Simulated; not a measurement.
Results of a calculation; reference values are marked as such.
Species: the uranium ion U+. Configuration: [Rn] 5f3 7s2.

Code: a radial shooting solver on a logarithmic mesh with Libxc functionals. Model: Dirac Kohn-Sham, PBE, spin-unpolarised, spherical densities, finite nucleus; open shells fill j = l - 1/2 first; Fermi nuclear charge, rms radius 5.8571 fm.

Energy parts (hartree):
part                       energy
total                 -28064.7110
kinetic                34316.0027
electron-nucleus      -72351.0363
Hartree                10448.5046
exchange-correlation    -478.1819

Orbitals (lengths in bohr, moments of r in powers of bohr; <r^-3> diverges for s and p1/2; r(max) is where P^2 peaks; r(90%) holds 90 % of the orbital's charge):
orbital  occ.  eigenvalue (hartree)  <r^-3>    r(max)   <1/r>  r(90%)
1s1/2       2             -4250.149       -  0.008131   122.4  0.0253
2s1/2       2             -794.0422       -   0.04858   30.96  0.0895
2p1/2       2             -766.5112       -   0.03464   30.95  0.0775
2p3/2       4             -625.8834   35330   0.04357   22.79  0.0910
3s1/2       2             -200.6319       -    0.1371   11.27   0.217
3p1/2       2             -187.9257       -    0.1268   11.19   0.209
3p3/2       4             -155.5268    8763    0.1446   9.030   0.235
3d3/2       4             -135.0929    1559    0.1112   8.934   0.210
3d5/2       6             -128.5169    1200    0.1159   8.498   0.217
4s1/2       2             -51.30295       -    0.3051   4.831   0.459
4p1/2       2             -45.54135       -    0.3009   4.724   0.462
4p3/2       4             -37.09580    2310    0.3354   3.983   0.513
4d3/2       4             -27.83617   385.4    0.3232   3.802   0.521
4d5/2       6             -26.28222   288.7    0.3331   3.650   0.536
4f5/2       6             -14.11654   71.15    0.2835   3.382   0.546
4f7/2       8             -13.71178   66.59    0.2878   3.325   0.554
5s1/2       2             -11.58613       -    0.6346   2.141   0.943
5p1/2       2              -9.34569       -    0.6529   2.030   0.990
5p3/2       4              -7.35121   543.4    0.7247   1.756    1.10
5d3/2       4              -4.05594   74.66    0.7841   1.533    1.26
5d5/2       6              -3.76032   55.13    0.8077   1.475    1.31
6s1/2       2              -2.01260       -     1.353  0.9030    2.09
6p1/2       2              -1.36454       -     1.477  0.8000    2.37
6p3/2       4              -1.03617   85.94     1.668  0.6867    2.71
5f5/2       3              -0.39823   5.777     1.054  0.9281    2.36
5f7/2       0              -0.36732   5.237     1.076  0.9023    2.44
7s1/2       2              -0.36319       -     3.312  0.3398    5.30

The highest occupied level is 7s1/2 at -9.883 eV. The configuration is held as typed, so some empty levels lie below it. The density falls to 0.001 e/bohr^3 at r = 4.98 bohr. Summed over all electrons, <r^2> = 83.98 bohr^2, which gives a Langevin (diamagnetic) susceptibility term of -66.5 x 10^-6 cm^3/mol. The electron density at the nucleus is 6.135e+06 e/bohr^3. For comparison, the ionisation energy in NIST's Atomic Spectra Database is 11.6 eV (measured). In exact Kohn-Sham theory the highest level is minus the ionisation energy, but local and semilocal functionals leave it too shallow, through self-interaction and a potential that decays too fast; potentials with the right tail come closer.

Beside tabulated values, note that spin-unpolarised runs miss the spin-polarisation part of the exchange energy of open shells.

The calculation behind this took 0.27 s on one thread (processor not recorded).
